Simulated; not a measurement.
Reaction (formal hydrolysis of a B–Si bond): `CSB[SiH2]O` + H₂O → `CSBO` + `O[SiH3]`

Isolated molecules relaxed with PBE0-D4/def2-TZVP; ΔE leaves out vibrations. CCSD(T)/CBS adds triple-zeta CCSD(T) − MP2 to the extrapolated MP2 energy (def2 sets, frozen cores). This one scheme is used for every species. Functionals use def2-TZVPP. One conformer a species, not always the lowest.

CCSD(T)/CBS gives -119.0 kJ/mol.

Another level gave -131.6 kJ/mol. Which?
A. B97M-V/def2-TZVPP
B. BHLYP-D4/def2-TZVPP
C. BHLYP/def2-TZVPP
D. HF/def2-TZVPP

B. BHLYP-D4 -131.6, BHLYP -139.4, HF/def2-TZVPP -150.0, B97M-V -124.9 kJ/mol.

Largest T1 diagnostic among the species: 0.014.

The D4 term adds +7.8 kJ/mol with B3LYP and +4.4 kJ/mol with PBE0; it sums over pairs of atoms, weighted by their polarisabilities, and B3LYP, whose exchange is more repulsive, gets the larger term. From PBE to PBE0 (25 % exact exchange), in def2-TZVPP and without D4, ΔE moves by −4.2 kJ/mol. Leaving LDA and LC-ωPBE aside and taking each functional with its dispersion term where it has one, the values, not all of them listed here, spread over 24.5 kJ/mol, from CAM-B3LYP-D4 to revPBE-D4. LDA lies −3.5 kJ/mol from PBE without D4.

CCSD(T)/CBS has its own doubt, a few kJ/mol and more with outer-core shells, so smaller differences from it don't rank the levels.

B3LYP here is the variant with VWN-RPA as its local correlation; programs differ in this.

Wall times of runs on species here (3 to 12 atoms): revPBE-D4/def2-TZVPP single point (4 runs), 0.2 to 2.5 s each; BHLYP-D4/def2-TZVPP single point (4 runs), 0.25 to 3.2 s each; B97M-V/def2-TZVPP single point (4 runs), 0.55 to 9 s each; PBE0-D4/def2-TZVP vibrational analysis (4 runs), 0.8 s to 2.5 min each. They ran on 2 to 4 threads of Arm Neoverse V2 (where recorded). Some hosts were shared with other jobs. The program was a development build.
